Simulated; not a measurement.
All-electron atom: the thorium ion Th44+ in [Kr] 4d10.

Calculated with a radial shooting solver on a logarithmic mesh with Libxc functionals: non-relativistic Kohn-Sham, LDA (Slater exchange, Perdew-Wang correlation), spin-unpolarised, spherical densities, point nucleus; relativity is left out, which matters for an element this heavy.

Energy parts (eV):
part                       energy
total                  -629497.67
kinetic                 629377.78
electron-nucleus      -1397562.66
Hartree                 147625.50
exchange-correlation     -8938.30

Orbitals (lengths in bohr, moments of r in powers of bohr; <r^-3> diverges for s and p1/2):
orbital  occ.  eigenvalue (eV)      <r^2>  <r^-3>
1s          2        -97845.00  0.0003776       -
2s          2        -18501.03   0.005809       -
2p          6        -17951.62   0.004267   26240
3s          2        -6047.534    0.03445       -
3p          6        -5786.172    0.03141    6029
3d         10        -5299.481    0.02379    1088
4s          2        -2704.640     0.1360       -
4p          6        -2585.046     0.1339    1881
4d         10        -2368.338     0.1262   326.0

The highest occupied level is 4d at -2368.3 eV. Summed over all electrons, <r^2> = 2.871 bohr^2, which gives a Langevin (diamagnetic) susceptibility term of -2.27 x 10^-6 cm^3/mol. For comparison, the ionisation energy in NIST's Atomic Spectra Database is 2390 eV (theoretical). In exact Kohn-Sham theory the highest level is minus the ionisation energy, but local and semilocal functionals leave it too shallow, through self-interaction and a potential that decays too fast; potentials with the right tail come closer.

The run behind this took 0.08 s of wall time on one thread (processor not recorded).
